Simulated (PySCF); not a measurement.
C4H7, charge +1, singlet, geometry from GFN2-xTB (a state made from the parent by changing its charge); CAMB3LYP/6-31G, TDA (PySCF).

The PySCF input:
```python
from pyscf import gto, scf, dft, tdscf

mol = gto.Mole()
mol.atom = '''
    C    -0.35493968    1.29007676   -0.47544241
    C     0.03659570    0.04120698   -0.01443923
    C     1.39977355   -0.21209887    0.03695340
    C    -0.95530183   -0.98310075    0.40398788
    H    -1.40218545    1.56212367   -0.53743069
    H     0.36498769    2.03692771   -0.78526221
    H     1.77952494   -1.16323457    0.39200806
    H     2.13119640    0.52498764   -0.26927199
    H    -1.90427401   -0.53281783    0.68024645
    H    -1.14196684   -1.66945538   -0.42338939
    H    -0.58404923   -1.57503597    1.23674192
'''
mol.basis = '6-31g'
mol.charge = 1
mol.verbose = 3
mol.build()

mf = dft.RKS(mol)
mf.xc = 'camb3lyp'
mf.kernel()
td = mf.TDA()
td.nstates = 15
td.kernel()
td.analyze()
```

The log (banner, timings and long lists left out):

```
converged SCF energy = -156.151580755679
Excitation energies (eV)
[ 4.91195262  5.14357204  5.17793925  5.74297611  7.2223049   7.92426032
  8.13017339  9.23643598  9.72612449  9.93475124 10.3052462  10.86687912
 11.27031258 11.69107273 11.88579927]

** Singlet excitation energies and oscillator strengths **
Excited State   1:      4.91195 eV    252.41 nm  f=0.0056
Excited State   2:      5.14357 eV    241.05 nm  f=0.1880
Excited State   3:      5.17794 eV    239.45 nm  f=0.0004
Excited State   4:      5.74298 eV    215.89 nm  f=0.0001
Excited State   5:      7.22230 eV    171.67 nm  f=0.3890
Excited State   6:      7.92426 eV    156.46 nm  f=0.0042
Excited State   7:      8.13017 eV    152.50 nm  f=0.0000
Excited State   8:      9.23644 eV    134.23 nm  f=0.3246
Excited State   9:      9.72612 eV    127.48 nm  f=0.0056
Excited State  10:      9.93475 eV    124.80 nm  f=0.0069
Excited State  11:     10.30525 eV    120.31 nm  f=0.0046
Excited State  12:     10.86688 eV    114.09 nm  f=0.0049
Excited State  13:     11.27031 eV    110.01 nm  f=0.0002
Excited State  14:     11.69107 eV    106.05 nm  f=0.0016
Excited State  15:     11.88580 eV    104.31 nm  f=0.0069
```
